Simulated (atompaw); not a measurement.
Se (Z = 34): PAW (atompaw) pseudisation with PBE, scalar-relativistic reference atom.

Input for atompaw 4.2.0.5:

```
Se 34
GGA-PBE scalarrelativistic loggrid 1500 logderivrange -7 5 301
4 4 3 0 0 0
4 1 3
0 0 0
c
c
c
v
c
c
v
v
2
1.85 1.75 1.55 1.00
y
-1.35
n
y
-0.8
n
y
-1.75
n
custom rrkj vanderbiltortho besselshape
3 0 vpsmatchnc
1.70
1.85
1.85
1.85
0.70
0.70
PWSCFOUT
UPFDX 0.0125d0 UPFXMIN -7.d0 UPFZMESH 34.d0
END
```

Command:

```bash
atompaw < Se.input > Se.log
```

Resulting log (summary file):

```
Completed calculations for Se (AE)

 Exchange-correlation type: GGA, Perdew-Burke-Ernzerhof

 Radial integration grid is logarithmic
 r0 =   2.4881001E-04 h =   8.4595402E-03   n =      1500 rmax =   8.0000000E+01

 Scalar relativistic calculation

 AEatom converged in  34 iterations
   nz     =  34.00
   delta  =       5.688976555850E-17

 All Electron Orbital energies:
  n  l      occupancy      energy
  1  0      2.0000000E+00 -9.1989256E+02
  2  0      2.0000000E+00 -1.1890249E+02
  3  0      2.0000000E+00 -1.6464888E+01
  4  0      2.0000000E+00 -1.9741050E+00
  2  1      6.0000000E+00 -1.0467503E+02
  3  1      6.0000000E+00 -1.2015667E+01
  4  1      3.0000000E+00 -1.1323762E+00
  3  2      1.0000000E+01 -4.6752033E+00

 Total energy
   Total                    :    -4859.12992312472124

 ---
 Completed calculations for Se (SC)

 Exchange-correlation type: GGA, Perdew-Burke-Ernzerhof

 Radial integration grid is logarithmic
 r0 =   2.4881001E-04 h =   8.4595402E-03   n =      1500 rmax =   8.0000000E+01

 Scalar relativistic calculation

 SCatom converged in   2 iterations
   nz     =  34.00
   delta  =       6.066418459555E-17

 Valence Electron Orbital energies:
  n  l      occupancy      energy
   4  0      2.0000000E+00 -1.9741050E+00
   4  1      3.0000000E+00 -1.1323762E+00
   3  2      1.0000000E+01 -4.6752033E+00

 Total energy
   Total                    :    -4859.12992311998187
   Valence                  :     -400.74720223070904

 PAW parameters:
       lmax =            2
         rc =    1.8541014398077429
        irc =         1055
   rc_shape =    1.7623285095318639
    rc_vloc =    1.5522783379763911
    rc_core =    1.0082344427254539
   Vloc: VPS match (norm-conservation) with l= 3;e=   0.0000E+00
   Projector type: RRKJ pseudization + Vanderbilt ortho.
   Bessel compensation charge shape zeroed at   1.7623E+00

 Number of basis functions     6
 No.   n  nodes  l      Energy         Cp coeff         Occ
  1    4    3    0   -0.1974105E+01 -0.1648672E+03  0.2000000E+01
  2  999    4    0   -0.1350000E+01 -0.4178824E+02  0.0000000E+00
  3    4    2    1   -0.1132376E+01  0.2074883E+04  0.3000000E+01
  4  999    3    1   -0.8000000E+00  0.9105840E+03  0.0000000E+00
  5    3    0    2   -0.4675203E+01  0.2183608E+02  0.1000000E+02
  6  999    1    2   -0.1750000E+01  0.1721767E+03  0.0000000E+00

 Eigenvalues of overlap operator (in the basis of projectors):
    1        7.21653333E-02
    2        6.26163930E-01
    3        3.51808499E+00
    4        7.40397808E+02
    5        3.25618397E+03
    6        1.49641479E+04

 Orbital leakage outside PAW augmentation regions
   orb  is_core?  %out_of_sphere
   1 0    T           0.00
   2 0    T           0.00
   3 0    T           0.01
   4 0    F          38.18
   2 1    T           0.00
   3 1    T           0.03
   4 1    F          58.21
   3 2    F           0.44

 Summary of PAW energies
   Total valence energy     :   -400.74723210963373
   Smooth energy            :     95.81427852766987
   One center               :   -496.56151063730363
   Smooth kinetic           :    224.14266669167816
   Vloc energy              :   -104.89948991434653
   Smooth exch-corr         :    -33.46227486405507
   One-center xc            :   -141.55235921437909
```

Note: ghost state, extra bound levels that the all-electron valence spectrum of the same l lacks: s at -80.4 eV. A true bound ghost makes a file unfit for plane-wave use.

The run took about 2.5 s on one core of a shared server CPU.
